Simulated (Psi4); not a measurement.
The Psi4 input:
```
memory 2 GB

molecule {
0 2
O    -1.03300099   -0.39412693   -0.00168439
C    -0.02709385    0.41048045   -0.01284311
O     1.15649400    0.25596664    0.00752085
H    -0.82538098   -1.35760035    0.03036691
}

set {
  basis 6-31g*
  reference uhf
  puream false
}

energy('ccsd(t)')
print_variables()
```

### Question
What does this run give for the SCF-reference <S^2>, nuclear repulsion energy, number of basis functions, MP2 correlation energy?

### Answer

```
Quantity                        Value
-------------------------  ----------
SCF-reference <S^2>             0.762
nuclear repulsion energy   63.4092 Eh
number of basis functions          47
MP2 correlation energy     -0.4705 Eh
```

These values belong to the state on which the SCF converged, which isn't shown to be the lowest.
